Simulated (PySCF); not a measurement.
B(SH)3 (BH3S3), SMILES SB(S)S. Atoms are numbered in the order given.

```xyz
7

B      0.0075    -0.0117     0.0000
S     -1.6325     0.7546     0.0000
H     -1.2114     2.0379     0.0000
S      0.0074    -1.8202     0.0000
H      1.3438    -2.0023     0.0000
S      1.4632     1.0603     0.0000
H      2.4199     0.1081     0.0000
```
Charge 0, spin multiplicity 1.

Geometry: PBE0-D3(BJ)/def2-SVP. The values are those of a single conformer.

The numbers are results of M06-2X/def2-TZVP (PySCF), not measurements.

Atomic charges (e):

```tsv
atom	IAO	meta-Löwdin	Mulliken	Löwdin
B1	-0.18	-0.15	0.10	-1.59
S2	-0.03	-0.05	-0.19	0.46
H3	0.10	0.10	0.16	0.07
S4	-0.03	-0.04	-0.17	0.46
H5	0.09	0.10	0.14	0.07
S6	-0.04	-0.05	-0.18	0.46
H7	0.09	0.10	0.14	0.07
```

Q: Give the Mayer and Wiberg (Löwdin basis) orders of the bonds. (Estimate from the structure and the level; the computed values follow.)

A: 
```json
[
 {"bond": "B1–S2", "Mayer": "1.27", "Wiberg": "1.94"},
 {"bond": "S2–H3", "Mayer": "0.94", "Wiberg": "0.96"},
 {"bond": "B1–S4", "Mayer": "1.29", "Wiberg": "1.95"},
 {"bond": "S4–H5", "Mayer": "0.94", "Wiberg": "0.96"},
 {"bond": "B1–S6", "Mayer": "1.29", "Wiberg": "1.95"},
 {"bond": "S6–H7", "Mayer": "0.94", "Wiberg": "0.96"}
]
```
